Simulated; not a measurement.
Species: Fr2+. Configuration: [Hg] 6p5 (the NIST ground configuration). Calculated with a radial shooting solver on a logarithmic mesh with Libxc functionals: Dirac Kohn-Sham, PBE, spin-unpolarised, spherical densities, finite nucleus; open shells are shared between the two j in proportion to 2j + 1; Fermi nuclear charge, rms radius 5.6951 fm.

Normalised radial functions P(r) = r R(r) (large component), r in bohr:

| r | 5p3/2 | 5d3/2 | 6p1/2 |
|---|---|---|---|
| 0.0006714 | 0.0011 | 0.0000 | 0.0046 |
| 0.0009027 | 0.0019 | 0.0000 | 0.0061 |
| 0.001214 | 0.0033 | 0.0001 | 0.0081 |
| 0.001645 | 0.0057 | 0.0001 | 0.0110 |
| 0.002211 | 0.0098 | 0.0003 | 0.0150 |
| 0.002997 | 0.0169 | 0.0005 | 0.0207 |
| 0.00403 | 0.0282 | 0.0011 | 0.0287 |
| 0.005418 | 0.0465 | 0.0022 | 0.0398 |
| 0.007342 | 0.0758 | 0.0045 | 0.0555 |
| 0.009872 | 0.1183 | 0.0092 | 0.0756 |
| 0.01327 | 0.1770 | 0.0185 | 0.0999 |
| 0.01799 | 0.2511 | 0.0373 | 0.1256 |
| 0.02418 | 0.3225 | 0.0710 | 0.1426 |
| 0.03251 | 0.3597 | 0.1286 | 0.1366 |
| 0.04407 | 0.3071 | 0.2186 | 0.0869 |
| 0.05924 | 0.1175 | 0.3274 | -0.0124 |
| 0.08029 | -0.2001 | 0.4159 | -0.1378 |
| 0.108 | -0.4669 | 0.3915 | -0.2006 |
| 0.1451 | -0.4215 | 0.1671 | -0.1109 |
| 0.1967 | 0.0727 | -0.2468 | 0.1247 |
| 0.2645 | 0.6312 | -0.5813 | 0.2835 |
| 0.3556 | 0.6111 | -0.5016 | 0.1368 |
| 0.4819 | -0.1933 | 0.0982 | -0.2491 |
| 0.6479 | -1.0612 | 0.8118 | -0.4310 |
| 0.871 | -1.2570 | 1.1443 | -0.1307 |
| 1.18 | -0.8005 | 0.9394 | 0.4521 |
| 1.587 | -0.3048 | 0.5116 | 0.8112 |
| 2.151 | -0.0632 | 0.1786 | 0.7478 |
| 2.892 | -0.0068 | 0.0390 | 0.4340 |
| 3.888 | -0.0003 | 0.0046 | 0.1587 |
| 5.269 | 0.0000 | 0.0002 | 0.0316 |
| 7.085 | 0.0000 | 0.0000 | 0.0031 |

5p3/2: eigenvalue -150.02 eV, 3 radial nodes at r = 0.0669, 0.190, 0.454 bohr, <r> = 0.872 bohr, 90 % of the charge inside 1.25 bohr. 5d3/2: eigenvalue -76.338 eV, 2 radial nodes at r = 0.166, 0.463 bohr, <r> = 1.01 bohr, 90 % of the charge inside 1.49 bohr. 6p1/2: eigenvalue -30.493 eV, 4 radial nodes at r = 0.0574, 0.169, 0.399, 0.936 bohr, <r> = 1.98 bohr, 90 % of the charge inside 2.86 bohr.

Cost: the run behind this took 0.24 s (wall time) on one thread (processor not recorded).
